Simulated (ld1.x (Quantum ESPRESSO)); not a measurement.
Pseudopotential generation for caesium: ultrasoft, PBE, fully relativistic.

- Element: caesium (Cs)
- Generator: ld1.x (Quantum ESPRESSO) 7.5
- Type: ultrasoft
- Functional: PBE
- Relativity: fully relativistic
- Frozen core: [Kr] 4d10
- Valence charge: 9
- Reference configuration: 5s2 5p6 5d0 6s1 6p0
- Partial waves: 5s (bound): rcut 3.20, rcutus 3.60 bohr; 6s (bound): rcut 3.20, rcutus 3.60 bohr; 5p (bound): rcut 2.75, rcutus 3.15 bohr; 6p (bound, empty): rcut 2.75, rcutus 3.15 bohr; 5d (bound, empty): rcut 3.90, rcutus 4.70 bohr; 5d channel at 0.95 Ry: rcut 3.90, rcutus 4.70 bohr
- Local potential: all-electron potential smoothed inside 3.80 bohr (lloc = -1)
- Core correction: none
- Augmentation charge: PSQ, inside the norm-conserving radii

Open shells are filled in proportion to 2j + 1 (rel_dist='average').

Calculated quality:

| Quantity | Value |
| --- | --- |
| Cutoffs needed | 8 Ry and 12 Ry (the cutoffs (Ry, on a coarse ladder) from which the occupation-weighted sum of valence levels, in a spherical-Bessel basis at the reference potential, stays within 10 and 1 mRy of its value at 400 Ry) |
| Ghost test | no extra level below or beside the all-electron valence levels (s, p1/2, p3/2, d3/2, d5/2, f tested) (spherical-Bessel basis up to 400 Ry, 20 bohr box) |
| Configuration tests | test run stopped at test 3 of 7 (negative rho) |
| Lowest eigenvalue of the overlap operator | 0.11 (p1/2 channel) |
| Density cutoff estimated by the generator | 58 Ry |

Generation and tests took about 2.2 s on one core of a shared server CPU.
